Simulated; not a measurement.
Consider the substitution at a C–C bond: `C/C(F)=C(\F)C(F)(F)F` + `C[SiH2]O` → `C[SiH2]OC(F)(F)F` + `C/C(F)=C\F`.

Program: an electronic-structure code. Geometries: PBE0-D4/def2-TZVP. ΔE: electronic, gas phase. CBS: MP2 limit from def2 TZ/QZ plus the TZ coupled-cluster correction, frozen cores. This one scheme is used for every species. Double bonds are as drawn, so ΔE can hold a change between cis and trans. Functionals use def2-TZVPP. B3LYP here is the variant with VWN-RPA as its local correlation; programs differ in this. Each species was taken in one conformer, which may not be the lowest.

`C/C(F)=C(\F)C(F)(F)F`:

Cartesian coordinates in Å:
```
C 0.291 1.958 0.109
C -0.279 0.605 0.261
F -1.414 0.571 0.958
C 0.239 -0.518 -0.225
F 1.381 -0.465 -0.922
C -0.266 -1.925 -0.120
F 0.642 -2.703 0.482
F -0.474 -2.438 -1.338
F -1.400 -2.010 0.563
H 0.492 2.387 1.094
H -0.428 2.607 -0.398
H 1.215 1.930 -0.465
```

`C[SiH2]O`:

```xyz
9

C    -1.036    0.241   -0.495
Si    0.746    0.148    0.041
O     0.930   -0.586    1.509
H    -1.117    0.773   -1.447
H    -1.639    0.772    0.244
H    -1.465   -0.756   -0.634
H     1.309    1.508    0.220
H     1.528   -0.576   -1.004
H     0.745   -1.524    1.565
```

`C[SiH2]OC(F)(F)F`:

Cartesian coordinates in Å:
```
C -1.695 0.441 0.547
Si 0.127 0.678 0.778
O 0.948 0.373 -0.663
C 1.322 -0.806 -1.134
F 1.570 -0.724 -2.436
F 0.376 -1.750 -0.959
F 2.430 -1.261 -0.537
H -2.072 1.078 -0.256
H -2.224 0.705 1.467
H -1.927 -0.598 0.305
H 0.674 -0.223 1.820
H 0.474 2.086 1.068
```

`C/C(F)=C\F`:

Z-matrix (Å, degrees):
```
C
C 1 1.476
H 1 1.093 2 110.3
H 1 1.089 2 110.3 3 -120.5
H 1 1.093 2 110.4 3 119.0
F 2 1.346 1 114.4 3 -59.5
C 2 1.323 1 128.4 3 120.5
F 7 1.339 2 120.9 1 0.0
H 7 1.082 2 124.5 1 -180.0
```

Question: Is it downhill or uphill in electronic energy at CCSD(T)/CBS, and by how much? (Estimate.)

Answer: Computed: Downhill: ΔE = -22.2 kJ/mol.

Question: What do these levels give: r2SCAN-D4, B3LYP-D4, r2SCANh-D4, LC-ωPBE, CCSD/def2-SVP, HF/CBS(def2)? (Estimate.)

Answer: The calculation gave: r2SCAN-D4 -23.3, B3LYP-D4 -25.5, r2SCANh-D4 -25.0, LC-ωPBE -27.4, CCSD/def2-SVP -41.6, HF/CBS(def2) -42.4 kJ/mol.

Largest T1 diagnostic among the species: 0.012.

In def2-TZVPP, CCSD(T) changes the Hartree–Fock value by +18.8 kJ/mol (the triples alone add +2.5 kJ/mol) and MP2 changes it by +21.1 kJ/mol. From PBE to PBE0 (25 % exact exchange), in def2-TZVPP and without D4, ΔE moves by −5.1 kJ/mol.

Wall-clock times of runs on species here (9 to 12 atoms): PBE0-D4/def2-TZVPP single point (4 runs), 2.6 to 9.5 s each on 2 threads, plus one NVIDIA H100 GPU for 2 of the runs; B3LYP-D4/def2-TZVPP single point (4 runs), 3.6 to 7.5 s each on 2 threads, plus one NVIDIA H100 GPU for 2 of the runs; r2SCAN-D4/def2-TZVPP single point (4 runs), 3.9 to 9 s each on 2 threads, plus one NVIDIA H100 GPU for 2 of the runs; PBE0-D4/def2-TZVP vibrational analysis (3 runs), 1.8 to 2.8 min each on 2 threads, plus one NVIDIA H100 GPU for one of the runs. The processor was AMD EPYC 7R13 (where recorded). Some hosts and some GPUs were shared, and the program was a development build.
